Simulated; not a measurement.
`C[SiH2][O][ZnH]` + `CCC(C)Cl` → `C[CH](Cl)[ZnH]` + `CCO[SiH2]C`  (formal exchange of groups at a Zn–O bond)

Calculated with an electronic-structure code (gas phase, PBE0-D4/def2-TZVP geometries, no zero-point term in ΔE). CCSD(T)/CBS adds triple-zeta CCSD(T) − MP2 to the extrapolated MP2 energy (def2 sets, frozen cores). Scalar relativity is left out up to krypton. One conformer a species, not always the lowest.

```
             level  ΔE (kJ/mol)
CCSD(T)/def2-TZVPP        160.9
    CCSD/CBS(def2)        163.9
```

What does CCSD(T)/CBS give? (An estimate is asked.)

Computed: +162.5 kJ/mol. The listed levels differ from it by -1.6, 1.4 kJ/mol.

Largest T1 diagnostic among the species: 0.015.

From PBE to PBE0 (25 % exact exchange), in def2-TZVPP and without D4, ΔE moves by +7.4 kJ/mol.

CCSD(T)/CBS has its own doubt, a few kJ/mol, so smaller differences from it don't rank the levels.

Wall times of runs on species here: PBE0-D4/def2-TZVP vibrational analysis (2 runs), 2.3 to 3.1 min each. They ran on 2 to 4 threads of AMD EPYC 7R13 or Arm Neoverse V2, plus one NVIDIA H100 GPU for one of the runs. Shared hosts and GPUs; development build.
